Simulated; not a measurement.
Rf0.5+, 103.5 electrons, occupied as [Rn] 5f14 6d(up 1, down 1) 7s(up 1, down 0.5) (fractional occupations, a model configuration). All-electron calculation, scalar-relativistic Kohn-Sham, PBE, spin-polarised, spherical densities, finite nucleus; Fermi nuclear charge, rms radius 5.95 fm (estimated from 0.836 A^(1/3) + 0.57 fm). Program: a radial shooting solver on a logarithmic mesh with Libxc functionals.

Local quantities along the radius. ELF = 1/(1 + alpha^2) is the electron localisation function; alpha = (tau - tau_W)/tau_unif compares the Pauli kinetic energy density with that of the uniform gas (summed over spins). tau is taken from the large components.

| r (bohr) | ELF | alpha |
|---|---|---|
| 0.0004846 | 1.000 | 0.01281 |
| 0.0006673 | 1.000 | 0.01496 |
| 0.0009117 | 1.000 | 0.01795 |
| 0.001256 | 0.999 | 0.02250 |
| 0.001715 | 0.999 | 0.02948 |
| 0.002362 | 0.998 | 0.04154 |
| 0.003227 | 0.996 | 0.06309 |
| 0.004444 | 0.988 | 0.1080 |
| 0.006071 | 0.959 | 0.2067 |
| 0.008361 | 0.829 | 0.4536 |
| 0.01151 | 0.509 | 0.9825 |
| 0.01573 | 0.335 | 1.409 |
| 0.02166 | 0.495 | 1.010 |
| 0.02959 | 0.725 | 0.6162 |
| 0.04075 | 0.693 | 0.6662 |
| 0.05568 | 0.394 | 1.240 |
| 0.07667 | 0.466 | 1.071 |
| 0.1047 | 0.699 | 0.6570 |
| 0.1442 | 0.432 | 1.146 |
| 0.1986 | 0.460 | 1.084 |
| 0.2714 | 0.709 | 0.6408 |
| 0.3737 | 0.364 | 1.321 |
| 0.5106 | 0.492 | 1.016 |
| 0.7031 | 0.611 | 0.7980 |
| 0.9606 | 0.465 | 1.072 |
| 1.323 | 0.503 | 0.9939 |
| 1.807 | 0.378 | 1.284 |
| 2.489 | 0.206 | 1.963 |
| 3.427 | 0.293 | 1.552 |
| 4.682 | 0.192 | 2.054 |
| 6.448 | 0.019 | 7.113 |
| 8.809 | 0.000 | 51.45 |

On this mesh the ELF has minima near r = 0.016, 0.065, 0.17, 0.44, 2.5 bohr, which separate the shells, and maxima near 0.035 (0.75), 0.10 (0.70), 0.27 (0.71), 0.60 (0.64), 1.3 (0.50), 3.4 (0.29).

Timing: the run behind this needed 0.52 s on one thread of Arm Neoverse N1. The host was shared, so the time is rough.
